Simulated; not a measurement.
Values are calculated unless marked as measured or tabulated.
Species: Bk LXXXI. Configuration: [Ne] 3s2 3p5 (the NIST ground configuration). Code: a radial shooting solver on a logarithmic mesh with Libxc functionals. Model: Dirac Kohn-Sham, BLYP, spin-unpolarised, spherical densities, finite nucleus; open shells fill j = l - 1/2 first; Fermi nuclear charge, rms radius 5.82 fm (estimated from 0.836 A^(1/3) + 0.57 fm).

Spin-orbit splittings of the eigenvalues, e(l+1/2) - e(l-1/2), with zeta = 2 splitting/(2l+1) and mean radii in bohr:

shell  occ.  splitting (eV)  zeta (eV)  <r> j=l-1/2  <r> j=l+1/2
2p        6            5081       3387      0.04142      0.05207
3p        5            1367      911.6       0.1191       0.1353

Cost: the calculation behind this needed 0.05 s of wall time on one thread (processor not recorded).
